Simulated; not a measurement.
Sum of <r^2> over all electrons (bohr^2) across the periodic table, neutral atoms in their NIST ground configurations, period by period with the f blocks last; some elements are not shown. Method: scalar-relativistic Kohn-Sham, BLYP, spin-unpolarised, spherical densities, finite nucleus; Fermi nuclear charge, rms radius of each element as measured or else 0.836 A^(1/3) + 0.57 fm; computed with a radial shooting solver on a logarithmic mesh with Libxc functionals.

He 2.51
Li 19.1  Be 16.9  B 16.5  C 14.8  N 13.2  O 11.9  F 10.8  Ne 9.87
Mg 28.1  Al 33.6  Si 33.0  P 31.4  S 29.6  Cl 27.9  Ar 26.3
K 48.0  Ca 52.6  Sc 50.0  Ti 47.2  V 44.8  Cr 39.7  Mn 40.6  Fe 38.8  Co 37.2  Ni 35.7  Cu 31.6  Zn 33.0  Ga 40.4  Ge 41.9  As 41.9  Se 41.3  Br 40.4  Kr 39.5
Rb 62.7  Sr 69.4  Zr 66.1  Nb 60.5  Mo 57.9  Tc 59.3  Ru 53.6  Rh 51.8  Pd 45.5  Ag 48.6  Cd 50.7  In 59.3  Sn 61.9  Sb 62.6  Te 62.5  I 62.1  Xe 61.3
Cs 87.8  Ba 96.6  Lu 74.4  Hf 73.2  Ta 71.7  W 70.1  Re 68.5  Os 67.0  Ir 65.6  Pt 61.8  Au 60.4  Hg 61.6  Tl 71.4  Pb 74.9  Bi 76.4  Po 76.9  At 77.0  Rn 76.7
Fr 101  Ra 110  Lr 105  Rf 89.1  Db 87.9  Sg 86.6  Bh 85.2  Hs 83.8
La 95.7  Ce 93.5  Pr 90.2  Nd 88.2  Pm 86.2  Sm 84.4  Eu 82.6  Gd 82.9  Tb 79.4  Dy 77.8  Ho 76.4  Er 75.0  Tm 73.6  Yb 72.3
Ac 112  Th 111  Pa 108  U 105  Np 103  Pu 98.4  Am 96.4  Cm 98.3  Bk 92.8  Cf 91.1  Es 89.4  Fm 87.9  Md 86.3  No 84.9

Timing: 105 timed runs behind this needed 0.08 to 5.6 s of wall time each (median 0.17 s), on one thread (processor not recorded).
